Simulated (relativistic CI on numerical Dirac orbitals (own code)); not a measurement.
Ts88+: q coefficients and field-shift factors

Calculated at this level of theory: Dirac-Coulomb-Breit CI, orbitals from a KLI potential per configuration, derivatives by finite differences, unscaled Slater integrals, QED left out (own radial code, finite nucleus).

CI space (outside the closed core [Ar]): 3d10.4s, 3d10.4p, 3d10.4d, 3d10.4f, 3d10.5s, 3d10.5p, 3d9.4s2, 3d10.5d. Levels of other configurations are missing.

With x = (α/α₀)² − 1 an excitation energy changes as ω = ω₀ + qx; K = 2q/ω₀ is the relative enhancement. Terms are leading LS components, so labels can repeat. The field-shift factor is F = δν/δ⟨r²⟩ for the transition from the lowest level.

Lowest level 3d10.4s 2S_1/2.

```tsv
Level	ω₀ (cm⁻¹)	q (cm⁻¹)	K	F (GHz/fm²)
3d10.4p 2P°_1/2	1807044	-171600	-0.19	-147000
3d10.4p 2P°_3/2	12135512	1.93e+07	3.18	-201000
3d10.4d 2D_3/2	14617990	1.959e+07	2.68	-201000
3d10.4d 2D_5/2	16375168	2.152e+07	2.63	-200000
3d10.4f 2F°_5/2	18838175	2.142e+07	2.27	-199000
3d10.4f 2F°_7/2	19409460	2.197e+07	2.26	-198000
3d10.5s 2S_1/2	30307760	1.159e+07	0.765	-106000
3d10.5p 2P°_1/2	31190158	1.147e+07	0.735	-173000
3d9.4s2 2D_5/2	33536565	-2.289e+07	-1.36	209000
3d10.5p 2P°_3/2	36113727	2.05e+07	1.14	-199000
3d10.5d 2D_3/2	37322794	2.064e+07	1.11	-199000
3d10.5d 2D_5/2	38195291	2.16e+07	1.13	-198000
3d9.4s2 2D_3/2	38204168	-1.801e+07	-0.943	211000
```

At this charge energies of transitions that change n are usually good to better than 1 %, and those within a shell (Δn = 0) to a few per cent.
